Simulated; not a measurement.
`C[Si](F)(F)[SiH3]` + `[OH][Mg][Cl]` → `[SiH3][O][Mg][Cl]` + `C[SiH](F)F`  (cleavage of the Si–Si bond)

Gas-phase electronic energies from the program, PBE0-D4/def2-TZVP geometries. CCSD(T)/CBS adds triple-zeta CCSD(T) − MP2 to the extrapolated MP2 energy (def2 sets, frozen cores). DFT in def2-TZVPP. B3LYP here is the variant with VWN-RPA as its local correlation; programs differ in this. HSE06 is defined as in plane-wave codes. For Mg outer-core shells are correlated without core-valence functions, which leaves a few kJ/mol of doubt a bond. Each species was taken in one conformer, which may not be the lowest.

| level | ΔE (kJ/mol) |
| --- | --- |
| r2SCAN-D4 | -124.1 |
| B3LYP-D4 | -126.0 |
| r2SCANh-D4 | -125.9 |
| r2SCAN0-D4 | -128.4 |
| HSE06 | -115.5 |
| SCS-MP2/def2-TZVPP | -146.3 |
| SCS-MP2/def2-QZVPP | -146.6 |
| CCSD/CBS(def2) | -136.8 |

Q: What does CCSD(T)/CBS give? (An estimate is asked.)

A: Computed: -133.6 kJ/mol. The listed levels differ from it by 9.5, 7.6, 7.7, 5.2, 18.1, -12.7, -13.0, -3.2 kJ/mol.

Largest T1 diagnostic among the species: 0.012.

In def2-TZVPP, CCSD(T) changes the Hartree–Fock value by +25.5 kJ/mol (the triples alone add +3.2 kJ/mol) and MP2 changes it by +18.4 kJ/mol. From r2SCAN to r2SCAN0 (25 % exact exchange), in def2-TZVPP and without D4, ΔE moves by −4.5 kJ/mol.

CCSD(T)/CBS has its own doubt, a few kJ/mol and more with outer-core shells, so smaller differences from it don't rank the levels.

Wall-clock times of runs on species here (4 to 11 atoms): PBE0-D4/def2-TZVPP single point (4 runs), 0.65 to 5.5 s each; PBE0-D4/def2-TZVP vibrational analysis (4 runs), 8.5 s to 2.6 min each. They ran on 2 to 4 threads of AMD EPYC 7R13 or Arm Neoverse V1 (where recorded). Some hosts were shared, so the times are rough. The program was a development build.
